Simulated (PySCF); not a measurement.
1-bromo-1,1-dichloroethane (C2H3BrCl2), SMILES CC(Cl)(Cl)Br. Heavy atoms are numbered as in [CH3:1][C:2]([Cl:3])([Cl:4])[Br:5]. Hydrogens are named by the atom that carries them.

Coordinates come from a B3LYP-D3(BJ)/def2-SVP optimisation.

The numbers are results of PBE/def2-TZVP run with PySCF, not measurements.

ESP charges are fitted to the potential on shells at 1.4 to 2.0 van der Waals radii. Atomic charges (e), one atom of each kind:

```csv
atom,ESP fit,meta-Löwdin,IAO,Löwdin,Mulliken
C1 (CH3),-0.67,?,-0.43,-0.36,-0.34
C2,-0.30,0.07,0.00,-1.01,0.12
Cl3,0.06,?,-0.03,0.35,-0.06
Br5,0.05,-0.05,-0.02,0.26,-0.07
H on C1,0.26,?,0.17,0.14,0.14
```

Some entries are withheld; supply them. (The exact figures need the calculation; the answer reports its results.)


- C1 (CH3), meta-Löwdin: -0.34
- Cl3, meta-Löwdin: -0.05
- H on C1, meta-Löwdin: 0.14

Give the Mayer and Wiberg (Löwdin basis) orders of the bonds. (The exact figures need the calculation; the answer reports its results.)


| bond | Mayer | Wiberg |
|---|---|---|
| C1–C2 | 1.01 | 1.35 |
| C2–Cl3 | 1.12 | 1.62 |
| C2–Cl4 | 1.12 | 1.62 |
| C2–Br5 | 1.05 | 1.49 |
